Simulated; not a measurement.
The numbers below are computed, except where a source is named.
Numerical settings for neutral copernicium, [Rn] 5f14 6d10 7s2. Code: a radial shooting solver on a logarithmic mesh with Libxc functionals. Model: scalar-relativistic Kohn-Sham, PBE, spin-unpolarised, spherical densities, point nucleus. The defaults (mesh step 0.008 in ln r, mesh end at 40 bohr or more with all orbitals vanishing there, Anderson mixing 0.5 over 9 steps, residual threshold near 1e-9 with the energy settled to 1e-9 hartree or 1e-11 of itself, here a cap of 77 iterations) give E = -47070.146 hartree and 6d at -8.016 eV in 15 iterations. Run on one thread of a shared host, so times are rough (Intel(R) Xeon(R) Platinum 8488C): 0.34 s of CPU time, 0.34 s wall, 15 iterations on 2728 mesh points. Changes against that run (0 stands for a change within the tolerance of the run):

setting,iterations,converged,E (mhartree),e(6d) (meV),CPU (s)
mesh step in ln r 0.12,4,no,diverged,-,0.02
mesh step in ln r 0.005,15,yes,0,0,0.53
mesh step in ln r 0.03,15,yes,+0.0373,0,0.11
mesh end (bohr) 2,14,level above zero,+2.09e+04,+7.45e+04,0.31
mesh end (bohr) 400,15,yes,0,0,0.4
residual threshold 0.001,11,yes,0,-0.117,0.33
residual threshold 0.1,11,yes,0,-0.117,0.31
mixing 2.5,16,yes,0,0,0.43
"linear mixing, mixing 0.05",77,no,-137,-102,1.8
"linear mixing, mixing 1",77,no,+3.59e+05,-1.08e+06,5.8
mixing history 3,19,yes,0,0,0.31
iteration cap 5,5,no,+6.03,-149,0.11

Settled on a wrong energy, with an occupied level pushed above zero by the early mesh end: mesh end (bohr) 2 (+20.9 hartree). Apart from these: no run marked as converged misses the energy by more than 1 mhartree. A mesh that ends early acts as a hard wall.
